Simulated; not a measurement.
Reactions of CH4BNSi, SMILES `B[SiH2]C#N`.

Isolated molecules relaxed with PBE0-D4/def2-TZVP; ΔE leaves out vibrations. CBS: MP2 limit from def2 TZ/QZ plus the TZ coupled-cluster correction, frozen cores. This one scheme is used for every species. Functionals use def2-TZVPP. One conformer a species, not always the lowest.

```tsv
reaction	B2PLYP (kJ/mol)	HF/CBS(def2) (kJ/mol)
`B[SiH2]C#N` + `C[SiH](S)C#N` → `N#C[SiH2]C#N` + `B[SiH](C)S`	27	29
`B[SiH2]C#N` + HCl → `B[SiH2]Cl` + `C#N`	-50	-55
`B[SiH2]C#N` + `FC[SiH2]CS` → `N#C[SiH2]CF` + `B[SiH2]CS`	10	9
`B[SiH2]C#N` + `BO` → `BO[SiH2]B` + `C#N`	-36	-48
`B[SiH2]C#N` + `O[SiH2][Si](F)(Cl)Cl` → `B[SiH2][SiH2]O` + `N#C[Si](F)(Cl)Cl`	9	22
`B[SiH2]C#N` + `BN` → `BNB` + `N#C[SiH3]`	-126	-133
`B[SiH2]C#N` + `C[SiH2]P` → `N#C[SiH2]P` + `B[SiH2]C`	7	10
```

(1) Give the CCSD(T)/CBS values in the same order. (An estimate is asked.)

Largest T1 diagnostic: 0.014, for `B[SiH2][SiH2]O`.

Results:

(1) The calculation gave: 26, -51, 12, -37, 8, -122, 8 kJ/mol.

Wall-clock times of runs on species here: PBE0-D4/def2-TZVP vibrational analysis (19 runs), 1.5 s to 5.8 min each. They ran on 2 to 4 threads of various AMD EPYC and Arm Neoverse processors (where recorded). Some shared hosts; development build.
